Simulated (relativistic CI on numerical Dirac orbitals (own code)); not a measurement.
Ts⁷¹⁺: computed level list

Method of calculation: Dirac-Coulomb-Breit CI, separate exchange-only KLI orbitals for each configuration, model QED, unscaled Slater integrals (own radial code, finite nucleus).

Configurations in the expansion (outside the closed core [Ar] 3d10): 4s²4p⁶4d¹⁰, 4s²4p⁶4d⁹4f, 4s²4p⁵4d¹⁰4f, 4s²4p⁶4d⁹5s, 4s4p⁶4d¹⁰4f, 4s²4p⁶4d⁹5p, 4s²4p⁶4d⁹5d, 4s²4p⁵4d¹⁰5s, 4p⁶4d¹⁰4f², 4p⁶4d⁹4f³, 4p⁵4d¹⁰4f³, 4p⁶4d⁹4f²5s, 4p⁶4d⁹4f²5p, 4p⁶4d⁹4f²5d. Double excitations out of closed p, d and f shells are left out; levels of such configurations are missing from the list, as are those of other unlisted configurations, and high levels can miss mixing partners. These lack a partner that the ground configuration has and come out too high: 4s²4p⁵4d¹⁰5s.

```
No.  Configuration  Term  J   E (eV)    %         jj configuration (%)
  1     4s²4p⁶4d¹⁰    ¹S  0     0.00  100                 closed (100)
  2    4s²4p⁶4d⁹4f   ³P°  0   400.69  100          4d5/2^5 4f5/2 (100)
  3    4s²4p⁶4d⁹4f   ³P°  1   408.43   64           4d5/2^5 4f5/2 (97)
  4    4s²4p⁶4d⁹4f   ³H°  5   413.66   53          4d5/2^5 4f5/2 (100)
  5    4s²4p⁶4d⁹4f   ³D°  2   416.10   52          4d5/2^5 4f5/2 (100)
  6    4s²4p⁶4d⁹4f   ³F°  3   421.26   54           4d5/2^5 4f5/2 (99)
  7    4s²4p⁶4d⁹4f   ³G°  4   422.17   51          4d5/2^5 4f5/2 (100)
  8    4s²4p⁶4d⁹4f   ³H°  6   469.45  100          4d5/2^5 4f7/2 (100)
  9    4s²4p⁶4d⁹4f   ¹D°  2   471.92   51           4d5/2^5 4f7/2 (99)
 10    4s²4p⁶4d⁹4f   ³F°  4   479.65   66          4d5/2^5 4f7/2 (100)
 11    4s²4p⁶4d⁹4f   ³G°  5   482.89   82          4d5/2^5 4f7/2 (100)
 12    4s²4p⁶4d⁹4f   ³D°  3   484.18   48           4d5/2^5 4f7/2 (99)
 13    4s²4p⁶4d⁹4f   ³D°  1   507.11   45           4d5/2^5 4f7/2 (86)
 14    4s²4p⁶4d⁹4f   ³H°  4   598.00   83  4d3/2^3 4d5/2^6 4f5/2 (100)
 15    4s²4p⁶4d⁹4f   ³F°  2   602.73   53  4d3/2^3 4d5/2^6 4f5/2 (100)
 16    4s²4p⁶4d⁹4f   ³G°  3   612.53   69  4d3/2^3 4d5/2^6 4f5/2 (100)
 17    4s²4p⁶4d⁹4f   ¹P°  1   653.10   73   4d3/2^3 4d5/2^6 4f5/2 (89)
 18    4s²4p⁶4d⁹4f   ³P°  2   654.44   49   4d3/2^3 4d5/2^6 4f7/2 (99)
 19    4s²4p⁶4d⁹4f   ³H°  5   660.48   46  4d3/2^3 4d5/2^6 4f7/2 (100)
 20    4s²4p⁶4d⁹4f   ³F°  3   666.43   42  4d3/2^3 4d5/2^6 4f7/2 (100)
 21    4s²4p⁶4d⁹4f   ³G°  4   668.49   47  4d3/2^3 4d5/2^6 4f7/2 (100)
 22   4s²4p⁵4d¹⁰4f    ³D  1   983.23  100          4p3/2^3 4f5/2 (100)
 23   4s²4p⁵4d¹⁰4f    ³G  4   991.78   54          4p3/2^3 4f5/2 (100)
 24   4s²4p⁵4d¹⁰4f    ³D  2   994.05   51           4p3/2^3 4f5/2 (98)
 25   4s²4p⁵4d¹⁰4f    ³F  3   998.22   51          4p3/2^3 4f5/2 (100)
 26   4s²4p⁵4d¹⁰4f    ³G  5  1047.26  100          4p3/2^3 4f7/2 (100)
 27   4s²4p⁵4d¹⁰4f    ¹F  3  1053.81   44          4p3/2^3 4f7/2 (100)
 28   4s²4p⁵4d¹⁰4f    ³F  4  1059.96   71          4p3/2^3 4f7/2 (100)
 29   4s²4p⁵4d¹⁰4f    ¹D  2  1061.03   62           4p3/2^3 4f7/2 (98)
 30    4s²4p⁶4d⁹5s    ³D  3  1331.50  100             4d5/2^5 5s (100)
 31    4s²4p⁶4d⁹5s    ¹D  2  1334.29   59             4d5/2^5 5s (100)
 32    4s²4p⁶4d⁹5p   ³P°  2  1452.69   49          4d5/2^5 5p1/2 (100)
 33    4s²4p⁶4d⁹5p   ³F°  3  1454.39   45          4d5/2^5 5p1/2 (100)
 34    4s²4p⁶4d⁹5s    ³D  1  1519.10  100     4d3/2^3 4d5/2^6 5s (100)
 35    4s²4p⁶4d⁹5s    ³D  2  1520.70   59     4d3/2^3 4d5/2^6 5s (100)
 36    4s²4p⁶4d⁹5p   ³F°  2  1640.45   75  4d3/2^3 4d5/2^6 5p1/2 (100)
 37    4s²4p⁶4d⁹5p   ³D°  1  1645.12   50  4d3/2^3 4d5/2^6 5p1/2 (100)
 38   4s²4p⁵4d¹⁰5s   ³P°  2  1903.55   91              4p3/2^3 5s (91)
 39   4s²4p⁵4d¹⁰5s   ¹P°  1  1906.04   58              4p3/2^3 5s (87)
 40    4s²4p⁶4d⁹5p   ³F°  4  1937.67  100          4d5/2^5 5p3/2 (100)
 41    4s²4p⁶4d⁹5p   ³D°  3  1943.45   71          4d5/2^5 5p3/2 (100)
 42    4s²4p⁶4d⁹5p   ¹D°  2  1943.61   43           4d5/2^5 5p3/2 (91)
 43    4s²4p⁶4d⁹5p   ¹P°  1  1946.25   52           4d5/2^5 5p3/2 (87)
 44    4s²4p⁶4d⁹5d    ³P  1  2114.57   49          4d5/2^5 5d3/2 (100)
 45    4s²4p⁶4d⁹5d    ³G  4  2118.10   51          4d5/2^5 5d3/2 (100)
 46    4s²4p⁶4d⁹5d    ³D  2  2120.17   50          4d5/2^5 5d3/2 (100)
 47    4s²4p⁶4d⁹5p   ³P°  0  2121.58  100  4d3/2^3 4d5/2^6 5p3/2 (100)
 48    4s²4p⁶4d⁹5d    ³F  3  2122.35   49          4d5/2^5 5d3/2 (100)
 49    4s²4p⁶4d⁹5p   ³P°  1  2126.67   51  4d3/2^3 4d5/2^6 5p3/2 (100)
 50    4s²4p⁶4d⁹5p   ³F°  3  2126.89   53  4d3/2^3 4d5/2^6 5p3/2 (100)
 51    4s²4p⁶4d⁹5p   ³D°  2  2130.25   53  4d3/2^3 4d5/2^6 5p3/2 (100)
 52   4s²4p⁵4d¹⁰4f    ³G  3  2130.93   73    4p1/2 4p3/2^4 4f5/2 (100)
 53   4s²4p⁵4d¹⁰4f    ³F  2  2144.21   44    4p1/2 4p3/2^4 4f5/2 (100)
 54   4s²4p⁵4d¹⁰4f    ³D  3  2191.47   53     4p1/2 4p3/2^4 4f7/2 (99)
 55   4s²4p⁵4d¹⁰4f    ³G  4  2194.77   41    4p1/2 4p3/2^4 4f7/2 (100)
 56    4s²4p⁶4d⁹5d    ¹P  1  2198.37   56          4d5/2^5 5d5/2 (100)
 57    4s²4p⁶4d⁹5d    ³G  5  2199.78  100          4d5/2^5 5d5/2 (100)
 58    4s²4p⁶4d⁹5d    ³D  3  2204.17   61           4d5/2^5 5d5/2 (99)
 59    4s²4p⁶4d⁹5d    ¹D  2  2204.69   48          4d5/2^5 5d5/2 (100)
 60    4s²4p⁶4d⁹5d    ³F  4  2205.84   80          4d5/2^5 5d5/2 (100)
 61    4s²4p⁶4d⁹5d    ³P  0  2227.55   67           4d5/2^5 5d5/2 (93)
 62    4s²4p⁶4d⁹5d    ³D  1  2305.37   55  4d3/2^3 4d5/2^6 5d3/2 (100)
 63    4s²4p⁶4d⁹5d    ³G  3  2305.38   82  4d3/2^3 4d5/2^6 5d3/2 (100)
 64    4s²4p⁶4d⁹5d    ³F  2  2311.12   67  4d3/2^3 4d5/2^6 5d3/2 (100)
 65    4s²4p⁶4d⁹5d    ¹S  0  2337.81   67   4d3/2^3 4d5/2^6 5d3/2 (93)
 66    4s²4p⁶4d⁹5d    ³P  1  2385.99   51  4d3/2^3 4d5/2^6 5d5/2 (100)
 67    4s4p⁶4d¹⁰4f   ³F°  2  2386.68  100               4s 4f5/2 (100)
 68    4s²4p⁶4d⁹5d    ³G  4  2389.12   49  4d3/2^3 4d5/2^6 5d5/2 (100)
 69    4s4p⁶4d¹⁰4f   ³F°  3  2391.00   66                4s 4f5/2 (99)
 70    4s²4p⁶4d⁹5d    ³D  2  2391.04   50  4d3/2^3 4d5/2^6 5d5/2 (100)
```

Energies count from the lowest computed level; ° marks odd parity. Filled j subshells are mostly left out of the jj labels.

The mean weight of the leading LS term, summed over parents, in these 70 levels is 64 %, and that of the leading jj configuration (from the same eigenvectors) 99 %, so jj coupling describes them better and the LS labels are nominal.

At this charge energies of transitions that change n are usually good to better than 1 %, and those within a shell (Δn = 0) to a few per cent.

LS names give the leading component of a level, which can be under half, so a name can repeat, a term be missing and a line seem to break the LS rules.

Cost: the calculation behind this needed 1.6 s of wall time on one thread of Intel Xeon 6975P-C (Granite Rapids). The host was shared with other jobs.
